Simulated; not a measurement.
Reactions of `C[O][Ti]([NH2])([NH2])[NH2]`.

Computed with an electronic-structure code on PBE0-D4/def2-TZVP structures; ΔE is electronic, products minus reactants. CCSD(T)/CBS adds triple-zeta CCSD(T) − MP2 to the extrapolated MP2 energy (def2 sets, frozen cores). This one scheme is used for every species. DFT in def2-TZVPP. For Sc, Ti outer-core shells are correlated without core-valence functions, which leaves a few kJ/mol of doubt a bond. Scalar relativity is left out up to krypton. One conformer a species, not always the lowest. Close contacts that the SMILES don't draw, and that count in the energies: H···Sc 2.60 Å in `C[N](C)[Sc]1234([N](C)C)[C@@H]5[C@H]1[C@H]2[C@@]3(C)[C@@H]54`.

```
                                                                                                                                                                                       reaction  B2PLYP (kcal/mol)  ωB97X-V (kcal/mol)
                                                                                                                   `C[O][Ti]([NH2])([NH2])[NH2]` + NH₃ → `[NH2][Ti]([NH2])([NH2])[NH2]` + CH₃OH               19.1                18.4
                                                                                                `C[O][Ti]([NH2])([NH2])[NH2]` + `B[Si](O)(F)F` → `[NH2][Ti]([NH2])([NH2])[F]` + `B[Si](O)(F)OC`               -0.2                -2.4
`C[O][Ti]([NH2])([NH2])[NH2]` + `C[N](C)[Sc]1234([N](C)C)[C@@H]5[C@H]1[C@H]2[C@@]3(C)[C@@H]54` → `C[N](C)[Ti]([NH2])([NH2])[NH2]` + `C[O][Sc]1234([N](C)C)[C@@H]5[C@H]1[C@H]2[C@@]3(C)[C@@H]54`               -8.0                -6.8
                                                                                                                     `C[O][Ti]([NH2])([NH2])[NH2]` + H–F → `[NH2][Ti]([NH2])([NH2])[F]` + CH₃OH              -11.1               -12.6
                                                                                                               `C[O][Ti]([NH2])([NH2])[NH2]` + `CNC` → `C[N](C)[Ti]([NH2])([NH2])[NH2]` + CH₃OH               16.3                16.2
                                                                                                                    `C[O][Ti]([NH2])([NH2])[NH2]` + HCl → `[NH2][Ti]([NH2])([NH2])[Cl]` + CH₃OH               -8.8                -8.4
```

(1) Give the CCSD(T)/CBS values in the same order. (Best estimate.)

Largest T1 diagnostic: 0.025, for `[NH2][Ti]([NH2])([NH2])[Cl]`.

Results:

(1) Computed: 18.0, 0.7, -7.6, -8.6, 13.3, -8.5 kcal/mol.

Wall-clock times of runs on species here (2 to 32 atoms): PBE0-D4/def2-TZVPP single point (14 runs), 0.15 to 21 s each on 2 to 11 threads, plus one NVIDIA H100 GPU for 5 of the runs; wB97X-V/def2-TZVPP single point (14 runs), 0.4 to 35 s each on 2 to 11 threads, plus one NVIDIA H100 GPU for 5 of the runs; PBE0-D4/def2-TZVP relaxation (14 runs), 0.65 s to 2.2 min each on 2 to 11 threads, plus one NVIDIA H100 GPU for 6 of the runs; PBE0-D4/def2-TZVP vibrational analysis (9 runs), 1.2 s to 3.1 min each on 2 to 4 threads, plus one NVIDIA H100 GPU for 2 of the runs. They ran on various AMD EPYC and Arm Neoverse processors (where recorded). Some hosts and some GPUs were shared, so the times are rough. The program was a development build.
